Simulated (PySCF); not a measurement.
Forms of one composition: C2B10H12. Isolated molecules, 0 K electronic values unless said otherwise. Each species was relaxed from one start; no search for lower structures was made at this level.

The S1 excitation (TDA) from two functionals at the same geometries (B3LYP-D3(BJ)/def2-SVP), both in PySCF: PBE-D3(BJ)/def2-SVP and PBE0-D3(BJ)/def2-SVP. Excitations are Tamm–Dancoff values on a coarser integration grid. The basis has no diffuse functions, so Rydberg states are missing or too high.

```tsv
species	PBE-D3(BJ)/def2-SVP (eV)
ortho-carborane	6.61
meta-carborane	6.88
para-carborane	6.96
```

Question: What does PBE0-D3(BJ)/def2-SVP give for each?

Answer: 
- ortho-carborane: 7.28
- meta-carborane: 7.65
- para-carborane: 7.70
Over these rows, drawn at random from the members with no instability flagged (it was tested for open shells, ions and some series alone), PBE minus PBE0-D3(BJ): mean -0.73 eV, from -0.76 eV to -0.68 eV.
